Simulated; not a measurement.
Reactions of C3H5NSe (`C[Se]CC#N`).

Gas-phase electronic energies from the program, PBE0-D4/def2-TZVP geometries. CBS: MP2 limit from def2 TZ/QZ plus the TZ coupled-cluster correction, frozen cores. This one scheme is used for every species, atoms too. DFT in def2-TZVPP. No spin–orbit coupling; open shells (•) take unrestricted orbitals. Spin–orbit coupling would lower the free atoms: a little for C; clearly for Se. def2 core potentials past Kr. Bonds to Ga, Ge, In, Se are less sure, by a few kJ/mol each and by 10 to 20 or more in all where they break to atoms, as the def2 sets lack core-valence functions. Scalar relativity is left out up to krypton. One conformer a species, not always the lowest.

| reaction | B2PLYP (kJ/mol) |
| --- | --- |
| `C[Se]CC#N` + `[CH3][GaH2]` → `[CH3][GaH][Se]C` + `CC#N` | -167 |
| `C[Se]CC#N` + H₂ → `C[Se]C` + `C#N` | -34 |
| `C[Se]CC#N` + H₂ → `C[SeH]` + `CC#N` | -73 |
| `C[Se]CC#N` + `[F][GeH3]` → `C[Se][GeH2][F]` + `CC#N` | -115 |
| `C[Se]CC#N` + `[F][InH][F]` → `C[Se][In]([F])[F]` + `CC#N` | -148 |
| `C[Se]CC#N` + `CB[SiH2]S` → `CB[SiH2]SC` + `N#CC[SeH]` | 24 |
| `C[Se]CC#N` + `N=CS` → `CSC=N` + `N#CC[SeH]` | 5 |
| `C[Se]CC#N` + H₂Se → `N#CC[SeH]` + `C[SeH]` | 16 |
| `C[Se]CC#N` → 3 C• + 5 H• + N• + Se• | 3935 |
| `C[Se]CC#N` → `[CH2]` (triplet) + `N#CC[SeH]` | 437 |

(1) Give the CCSD(T)/CBS values in the same order. (An estimate is asked.)

Largest T1 diagnostic: 0.017, for `[F][InH][F]`.

Answers

(1) The calculation gave: -169, -32, -65, -114, -149, 25, 5, 19, 3963, 448 kJ/mol.

Wall times of runs on species here (2 to 14 atoms): PBE0-D4/def2-TZVPP single point (19 runs), 0.05 to 5 s each; PBE0-D4/def2-TZVP relaxation (19 runs), 0.15 to 72 s each; CCSD(T)/def2-TZVPP single point (19 runs), 0.1 s to 7.3 min each; PBE0-D4/def2-TZVP vibrational analysis (17 runs), 0.15 s to 4.3 min each. They ran on 2 to 4 threads of various AMD EPYC, Arm Neoverse and Intel Xeon processors (where recorded). Some hosts were shared, so the times are rough. The program was a development build.
